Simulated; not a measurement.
Computed with an electronic-structure code on PBE0-D4/def2-TZVP structures; ΔE is electronic, products minus reactants. CCSD(T)/CBS adds triple-zeta CCSD(T) − MP2 to the extrapolated MP2 energy (def2 sets, frozen cores). This one scheme is used for every species. Functionals use def2-TZVPP. B3LYP here is the variant with VWN-RPA as its local correlation; programs differ in this. Each species was taken in one conformer, which may not be the lowest.

Reaction (formal exchange of groups at the Si–Al bond): `[NH2][AlH][SiH3]` + `CCCCl` → `CC([SiH3])CCl` + `[NH2][AlH2]`

| species | B3LYP-D4 energy (Eh) |
| --- | --- |
| `[NH2][AlH][SiH3]` | -590.40968 |
| `CCCCl` | -578.83171 |
| `CC([SiH3])CCl` | -869.55786 |
| `[NH2][AlH2]` | -299.67576 |

Problem. Work out ΔE.

Solution. ΔE = (-869.55786) + (-299.67576) − (-590.40968) − (-578.83171) = 0.00777 Eh = +20.4 kJ/mol. CCSD(T)/CBS gives +19.1 kJ/mol.

Largest T1 diagnostic among the species: 0.013.

The D4 term adds −8.2 kJ/mol with B3LYP and −4.4 kJ/mol with PBE0; it sums over pairs of atoms, weighted by their polarisabilities, and B3LYP, whose exchange is more repulsive, gets the larger term. In def2-TZVPP, CCSD(T) changes the Hartree–Fock value by −4.3 kJ/mol (the triples alone add −1.4 kJ/mol) and MP2 changes it by −14.1 kJ/mol.

Wall times of runs on species here (6 to 14 atoms): PBE0-D4/def2-TZVPP single point (4 runs), 1.5 to 4.2 s each; CCSD(T)/def2-TZVPP single point (4 runs), 8 s to 11 min each. They ran on 2 to 4 threads of various AMD EPYC and Arm Neoverse processors (where recorded). Some hosts were shared, so the times are rough. The program was a development build.
